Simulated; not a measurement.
Reactions of BClH$_{2}$S$_{2}$, SMILES `SB(S)Cl`.

Program: an electronic-structure code. Geometries: PBE0-D4/def2-TZVP. ΔE: electronic, gas phase. CCSD(T)/CBS is the MP2 limit (def2-TZVPP, def2-QZVPP) plus CCSD(T) − MP2 in def2-TZVPP, frozen cores. This one scheme is used for every species. DFT in def2-TZVPP. B3LYP here is the variant with VWN-RPA as its local correlation; programs differ in this. No spin–orbit coupling; open shells (•) take unrestricted orbitals. For Br outer-core shells are correlated without core-valence functions, which leaves a few kJ/mol of doubt a bond. Scalar relativity is left out up to krypton. One conformer a species, not always the lowest.

```tsv
reaction	r2SCAN-D4 (kJ/mol)	PBE-D4 (kJ/mol)	B3LYP-D4 (kJ/mol)	CCSD/CBS(def2) (kJ/mol)
`SB(S)Cl` + CH₃OH → `COB(S)S` + HCl	-40	-35	-43	-43
`SB(S)Cl` + HBr → `SB(Cl)Br` + H₂S	0	0	-1	-5
`SB(S)Cl` + H–F → `FB(S)S` + HCl	-46	-38	-47	-42
`SB(S)Cl` + CH₃OH → `COB(S)Cl` + H₂S	-63	-54	-67	-66
`SB(S)Cl` + ethane → `CCB(S)S` + HCl	81	79	79	74
`SB(S)Cl` + H₂S → `SB(S)S` + HCl	18	16	19	18
`SB(S)Cl` → `S[B]Cl`• + `[SH]`•	423	440	424	431
`SB(S)Cl` + H₂ → `SBS` + HCl	56	55	50	45
`SB(S)Cl` + H–F → `FB(S)Cl` + H₂S	-66	-56	-68	-62
`SB(S)Cl` + H₂O → `OB(S)Cl` + H₂S	-58	-50	-61	-58
```

Q: Give the CCSD(T)/CBS values in the same order. (Estimate.)

A: the program gave: -42, -4, -38, -63, 74, 17, 443, 50, -57, -54 kJ/mol.

Largest T1 diagnostic: 0.016, for `S[B]Cl`•.

Wall times of runs on species here (2 to 12 atoms): PBE-D4/def2-TZVPP single point (20 runs), 0.1 to 7.5 s each; PBE0-D4/def2-TZVP vibrational analysis (18 runs), 0.15 s to 3.5 min each. They ran on 2 to 4 threads of AMD EPYC 7R13 or Arm Neoverse V1 (where recorded). Some hosts were shared, so the times are rough. The program was a development build.
